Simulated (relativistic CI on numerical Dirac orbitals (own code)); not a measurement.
Inner-shell lines of Sm XXVII

Method of calculation: Dirac-Coulomb-Breit CI, KLI orbitals optimised for each configuration, a model potential for QED, unscaled Slater integrals (own radial code, finite nucleus).

CI space (outside the closed core 1s2 2s2 3s2 3p6 3d10 4s2 4p6): 2p⁶, 2p⁵4d, 2p⁵5s, 2p⁵5d. Levels of other configurations are missing.

The table holds the strongest lines. The upper levels have an inner-shell vacancy. Auger decay, open to those above the ionisation limit, is not computed, and radiative decays to configurations outside the model are missing too. Absolute energies can be off by a few tenths of a per cent, so close lines can change order. LS names give the leading component, which can be well under half, for lower levels too. Brackets number the levels in order of energy.

```
E (eV)            Upper        Lower   A (s⁻¹)  gA (s⁻¹)
6717.3   2p⁵4d ³P°1 [3]  2p⁶ ¹S0 [1]  2.07e+12  6.21e+12
6731.2   2p⁵4d ¹P°1 [9]  2p⁶ ¹S0 [1]  2.12e+14  6.36e+14
6994.2  2p⁵5s ¹P°1 [11]  2p⁶ ¹S0 [1]  4.31e+12  1.29e+13
7091.8  2p⁵5d ³P°1 [13]  2p⁶ ¹S0 [1]  9.34e+11  2.80e+12
7097.4  2p⁵5d ¹P°1 [19]  2p⁶ ¹S0 [1]  8.68e+13  2.61e+14
7317.9  2p⁵4d ³D°1 [21]  2p⁶ ¹S0 [1]  1.26e+14  3.79e+14
7590.6  2p⁵5s ³P°1 [25]  2p⁶ ¹S0 [1]  1.53e+12  4.59e+12
7690.1  2p⁵5d ³D°1 [27]  2p⁶ ¹S0 [1]  5.09e+13  1.53e+14
```

The run behind this took 0.34 s of wall time on one thread (processor not recorded).
